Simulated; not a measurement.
Geometry (Å), basis def2-TZVPD:
```xyz
3

Mg     1.07465     0.19136     0.12472
Br    -0.32716     1.64159    -1.35875
Br    -0.04129    -1.70720     1.31599
```

Output of a run of the program:

```
Functional definition: SVWN5
integrals: 0.09 GiB planned
1148 factors; their error is unknown
mean field: 0.62 GiB planned
mean field evaluation 1: about -145323.3220 eV, gradient 2.1e1 eV
mean field evaluation 2: about -145323.1683 eV, gradient 2.1e1 eV
mean field evaluation 4: about -145323.9888 eV, gradient 3.2e-1 eV
mean field evaluation 8: about -145323.9707 eV, gradient 1.2e-2 eV
mean field -145323.97073429 eV, -5340.5574203600 hartree, gradient 2.5e-5 eV, S^2 0.750816; 0 other end points of the search recorded, 0 dependent functions left out
the calculation of the forces begins
reference -145323.97077915 eV, -5340.5574220085 hartree; 42, 41 occupied and 107, 108 virtual orbitals, 1148 factors
Total energy: -145323.97077915 eV, -5340.5574220085 hartree
Atom 0 at     1.074655     0.191358     0.124724 Å, force    -0.260213    -0.046335    -0.030200 eV/Å
Atom 1 at    -0.327163     1.641589    -1.358751 Å, force     0.143478    -0.133464     0.140205 eV/Å
Atom 2 at    -0.041290    -1.707197     1.315989 Å, force     0.116736     0.179799    -0.110005 eV/Å
Dipole moment:    -0.194584    -0.034648    -0.022583 e Å
```

Question: Write an input that produces this run.

Answer: Several could match; the one computed here: 
Input:
```yaml
crystal:
  periodic: [false, false, false]
  atoms:
    - {symbol: Mg, position_ang: [1.07465477, 0.19135820, 0.12472361]}
    - {symbol: Br, position_ang: [-0.32716292, 1.64158889, -1.35875099]}
    - {symbol: Br, position_ang: [-0.04129015, -1.70719742, 1.31598861]}
basis:
  gaussian:
    orbitals: def2-TZVPD
hamiltonian:
  xc: {name: SVWN5}
total_charge: -1
magnetization: {spin_polarized: true, initial_magnetization: 1}
output: {forces: true}
```
